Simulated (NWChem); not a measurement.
|  | SMILES | formula | geometry optimised at |
|---|---|---|---|
| A | [F][V](=[O])([F])[F] | VOF3 | PBE-D3(BJ)/def2-SVP |
| B | C(F)(F)(F)C(O)=O | C2HF3O2 | PBE0/def2-SVP |
| C | [Cl][Ba][Cl] | BaCl2 | PBE-D3(BJ)/def2-SVP |
| D | [I][Ta]([I])([I])([I])[I] | TaI5 | PBE0/def2-SVP |

Q: Rank by dipole moment, lowest first, as NWChem gives it at B3LYP/def2-SVP; def2 core potentials past Kr. Flexible species stand in one conformer each, which need not be the lowest.

A: D (0.00 D), A (0.38 D), B (2.17 D), C (7.50 D)
